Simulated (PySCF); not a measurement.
AlH4, SMILES [AlH4-], charge -1. Heavy atoms are numbered as in [AlH4-:1]. Hydrogens are named by the atom that carries them.

Geometry: PBE0-D3(BJ)/def2-TZVPD. The isomer is the one that the SMILES or the coordinates give; other isomers of the formula were not compared.

The numbers are results of B3LYP/def2-TZVPD run with PySCF, not measurements.

Mulliken values depend strongly on the basis, most of all with diffuse functions as here. ESP charges are fitted to the potential on shells at 1.4 to 2.0 van der Waals radii. Atomic charges (e), one atom of each kind:

| atom | Mulliken | IAO | meta-Löwdin | ESP fit |
|---|---|---|---|---|
| Al1 (AlH4) | -0.49 | 0.08 | -0.10 | 0.52 |
| H on Al1 | -0.13 | -0.27 | -0.22 | -0.38 |
